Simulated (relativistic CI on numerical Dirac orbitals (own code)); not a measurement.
Og XCI: computed level list

Computed by Dirac-Coulomb-Breit CI, KLI orbitals optimised for each configuration, model QED (radiative potential, 1s self-energy scaled to tabulated hydrogen-like ionisation energies up to Z = 110 and extrapolated), unscaled Slater integrals (own radial code, finite nucleus).

Configuration list (outside the closed core [Ne]): 3s2.3p6.3d10, 3s2.3p6.3d9.4s, 3s2.3p6.3d9.4p, 3s2.3p6.3d9.4d, 3s2.3p6.3d8.4s2, 3s2.3p5.3d10.4s, 3s2.3p6.3d9.4f, 3s2.3p6.3d8.4s.4p, 3s2.3p5.3d10.4p, 3s2.3p6.3d8.4s.4d, 3s2.3p6.3d8.4p2, 3s2.3p6.3d9.5s, 3s2.3p5.3d9.4s2, 3s2.3p5.3d10.4d, 3s2.3p6.3d9.5p, 3s2.3p6.3d8.4p.4d, 3s2.3p5.3d10.4f, 3s2.3p5.3d9.4s.4p, 3s2.3p6.3d9.5d, 3s2.3p6.3d9.5f, 3s2.3p6.3d9.5g, 3s2.3p6.3d8.4d2, 3s.3p6.3d10.4s, 3s2.3p5.3d9.4s.4d, 3s2.3p5.3d9.4p2, 3s2.3p4.3d10.4s2, 3s2.3p6.3d9.6s, 3s2.3p6.3d9.6p, 3s.3p6.3d9.4s2, 3s2.3p5.3d10.5s, 3s2.3p5.3d9.4p.4d, 3s.3p6.3d10.4p, 3s2.3p6.3d9.6d, 3s2.3p4.3d10.4s.4p, 3s2.3p5.3d10.5p, 3s2.3p5.3d9.4d2. Levels of other configurations are missing.

```tsv
No.	Configuration	Term	J	E (eV)	%	Landé g	Lifetime (s)	jj configuration (%)
1	3s2.3p6.3d10	1S	0	0.00	100			closed (100)
2	3s2.3p6.3d9.4s	3D	3	4234.35	100	1.302		3d5/2^5 4s (100)
3	3s2.3p6.3d9.4s	1D	2	4238.97	59	1.034	7.40e-12	3d5/2^5 4s (100)
4	3s2.3p6.3d9.4p	3P°	2	4448.99	49	1.258	8.60e-12	3d5/2^5 4p1/2 (100)
5	3s2.3p6.3d9.4p	3F°	3	4450.36	45	1.079	8.59e-12	3d5/2^5 4p1/2 (100)
6	3s2.3p6.3d9.4s	3D	1	4840.43	100	0.460	5.51e-10	3d3/2^3 3d5/2^6 4s (100)
7	3s2.3p6.3d9.4s	3D	2	4842.58	59	1.066	8.01e-12	3d3/2^3 3d5/2^6 4s (100)
8	3s2.3p6.3d9.4p	3F°	2	5053.25	75	0.732	8.60e-12	3d3/2^3 3d5/2^6 4p1/2 (100)
9	3s2.3p6.3d9.4p	3D°	1	5062.29	50	0.797	8.56e-15	3d3/2^3 3d5/2^6 4p1/2 (100)
10	3s2.3p5.3d10.4s	3P°	2	5573.29	99	1.465	7.78e-14	3p3/2^3 4s (99)
11	3s2.3p5.3d10.4s	1P°	1	5580.62	66	1.129	2.84e-15	3p3/2^3 4s (99)
12	3s2.3p5.3d10.4p	3P	1	5786.70	49	1.468	9.63e-14	3p3/2^3 4p1/2 (99)
13	3s2.3p5.3d10.4p	3D	2	5791.28	50	1.133	7.11e-14	3p3/2^3 4p1/2 (100)
14	3s2.3p6.3d9.4p	3F°	4	5814.77	100	1.223	1.97e-14	3d5/2^5 4p3/2 (100)
15	3s2.3p6.3d9.4p	1D°	2	5820.93	47	1.181	1.82e-14	3d5/2^5 4p3/2 (99)
16	3s2.3p6.3d9.4p	1P°	1	5824.22	59	1.063	7.24e-15	3d5/2^5 4p3/2 (99)
17	3s2.3p6.3d9.4p	3D°	3	5825.08	71	1.211	1.94e-14	3d5/2^5 4p3/2 (100)
18	3s2.3p6.3d9.4d	3P	1	6114.85	49	1.480	1.54e-14	3d5/2^5 4d3/2 (99)
19	3s2.3p6.3d9.4d	3G	4	6116.38	50	1.022	1.75e-14	3d5/2^5 4d3/2 (100)
20	3s2.3p6.3d9.4d	3D	2	6122.59	50	1.143	1.63e-14	3d5/2^5 4d3/2 (100)
21	3s2.3p6.3d9.4d	3F	3	6124.92	50	1.057	1.72e-14	3d5/2^5 4d3/2 (100)
22	3s2.3p6.3d9.4d	1P	1	6342.12	56	1.163	3.79e-13	3d5/2^5 4d5/2 (100)
23	3s2.3p6.3d9.4d	3G	5	6344.79	100	1.176	3.60e-13	3d5/2^5 4d5/2 (100)
24	3s2.3p6.3d9.4d	3D	3	6353.60	61	1.174	3.52e-13	3d5/2^5 4d5/2 (100)
25	3s2.3p6.3d9.4d	1D	2	6356.51	48	1.171	2.60e-13	3d5/2^5 4d5/2 (100)
26	3s2.3p6.3d9.4d	3F	4	6357.02	80	1.176	3.46e-13	3d5/2^5 4d5/2 (100)
27	3s2.3p6.3d9.4d	3P	0	6413.47	57		2.04e-13	3d5/2^5 4d5/2 (97)
28	3s2.3p6.3d9.4p	3P°	0	6416.43	100		1.98e-14	3d3/2^3 3d5/2^6 4p3/2 (100)
29	3s2.3p6.3d9.4p	3F°	3	6423.50	53	1.040	1.96e-14	3d3/2^3 3d5/2^6 4p3/2 (100)
30	3s2.3p6.3d9.4p	3P°	1	6423.74	52	1.031	1.47e-14	3d3/2^3 3d5/2^6 4p3/2 (100)
```

Energies count from the lowest computed level; ° marks odd parity; lifetimes are radiative, by E1, M1, E2, M2 decay to levels of this space only; some are left blank where a channel outside the calculation adds to the decay or the decay crosses a small, uncertain gap. Filled j subshells are mostly left out of the jj labels.

The mean weight of the leading LS term, summed over parents, in these 30 levels is 66 %, and that of the leading jj configuration (from the same eigenvectors) 100 %, so jj coupling describes them better and the LS labels are nominal.

At this charge energies of transitions that change n are usually good to better than 1 %, and those within a shell (Δn = 0) to a few per cent.

LS names give the leading component of a level, which can be under half, so a name can repeat, a term be missing and a line seem to break the LS rules.

The run behind this took 3.2 s (wall time) on one thread (processor not recorded).
